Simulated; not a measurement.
Reactions of C₂H₆BrFSi, SMILES `CC[SiH](F)Br`.

Calculated with an electronic-structure code (gas phase, PBE0-D4/def2-TZVP geometries, no zero-point term in ΔE). CCSD(T)/CBS is the MP2 limit (def2-TZVPP, def2-QZVPP) plus CCSD(T) − MP2 in def2-TZVPP, frozen cores. This one scheme is used for every species. def2 core potentials past Kr. For Br, Ga, Sn outer-core shells are correlated without core-valence functions, which leaves a few kJ/mol of doubt a bond. Scalar relativity is left out up to krypton. Each species was taken in one conformer, which may not be the lowest.

Question: Order these by ΔE at CCSD(T)/CBS, lowest first. (Estimate.)
A. `CC[SiH](F)Br` + CH₄ → `CC[SiH](C)F` + HBr
B. `CC[SiH](F)Br` + `F[SiH3]` → `F[SiH2][SiH](F)Br` + ethane
C. `CC[SiH](F)Br` + `[CH3][Ga]([F])[SH]` → `C[S][Ga]([CH3])[F]` + `C[SiH](F)Br`
D. `CC[SiH](F)Br` + `[CH3][SnH2][SiH3]` → `[CH3][SnH]([CH3])[SiH3]` + `C[SiH](F)Br`

Answer: D (-0.42 eV), C (+0.10 eV), B (+0.25 eV), A (+1.10 eV).

Largest T1 diagnostic: 0.013, for `[CH3][Ga]([F])[SH]`.

Wall times of runs on species here: PBE0-D4/def2-TZVP vibrational analysis (10 runs), 1.7 s to 2 min each. They ran on 2 to 4 threads of various AMD EPYC and Intel Xeon processors (where recorded). Some shared hosts; development build.
